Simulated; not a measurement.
The aim was a calculation of C3H12N2Si3 (SMILES C=C1[C@H](N)[SiH2][SiH2]N1[SiH3]), singlet, at the geometry of the source list with HF/STO-3G.

Here is a job for the program.
Input:
```yaml
crystal:
  periodic: [true, true, true]
  atoms:
    - {symbol: C, position_ang: [-0.18930000, 1.86150000, 1.17490000]}
    - {symbol: C, position_ang: [-0.20220000, 0.75340000, 0.41040000]}
    - {symbol: C, position_ang: [-1.52450000, 0.39810000, -0.31760000]}
    - {symbol: N, position_ang: [-2.41130000, -0.36830000, 0.57920000]}
    - {symbol: Si, position_ang: [-1.20980000, -0.62220000, -1.92350000]}
    - {symbol: Si, position_ang: [0.87150000, -1.24100000, -1.12280000]}
    - {symbol: N, position_ang: [0.89010000, -0.12030000, 0.20320000]}
    - {symbol: Si, position_ang: [2.45260000, -0.16860000, 0.88940000]}
    - {symbol: H, position_ang: [0.68890000, 2.19090000, 1.71730000]}
    - {symbol: H, position_ang: [-1.07470000, 2.48160000, 1.27980000]}
    - {symbol: H, position_ang: [-2.04830000, 1.31010000, -0.62900000]}
    - {symbol: H, position_ang: [-2.66550000, 0.23320000, 1.36280000]}
    - {symbol: H, position_ang: [-1.86970000, -1.12540000, 1.00000000]}
    - {symbol: H, position_ang: [-1.12250000, 0.26370000, -3.12300000]}
    - {symbol: H, position_ang: [-2.15290000, -1.76340000, -2.12870000]}
    - {symbol: H, position_ang: [1.95930000, -0.94920000, -2.09450000]}
    - {symbol: H, position_ang: [0.89500000, -2.63190000, -0.59870000]}
    - {symbol: H, position_ang: [3.39790000, 0.54790000, -0.00120000]}
    - {symbol: H, position_ang: [2.42100000, 0.51760000, 2.20370000]}
    - {symbol: H, position_ang: [2.89450000, -1.56760000, 1.11810000]}
basis:
  gaussian:
    orbitals: STO-3G
hamiltonian:
  xc: hf
```

Output, abridged:

```
Error: YAML parse error: error: line 2 column 3: crystal: missing field `lattice` (a structure is typed as `lattice` and `atoms`, a molecule's as `atoms` in Å alone, or read from a run's directory, `checkpoint`)
 --> <input>:2:3
  |
1 | crystal:
2 |   periodic: [true, true, true]
  |   ^ crystal: missing field `lattice` (a structure is typed as `lattice` and `atoms`, a molecule's as `atoms` in Å alone, or read from a run's directory, `checkpoint`)
3 |   atoms:
4 |     - {symbol: C, position_ang: [-0.18930000, 1.86150000, 1.1749000…
  |
```

**Question.** What went wrong, and how is it mended?

**Answer.** periodic was left true beside a Gaussian basis. The program stops before any SCF cycle: `Error: YAML parse error: error: line 2 column 3: crystal: missing field 'lattice' (a structure is typed as 'lattice' and 'atoms', a molecule's as 'atoms' in Å alone, or read from a run's directory, 'checkpoint')`. Mend: periodic: [false, false, false].
```diff
 crystal:
-  periodic: [true, true, true]
+  periodic: [false, false, false]
   atoms:
```
The mended run converges to -1083.49760 Eh.
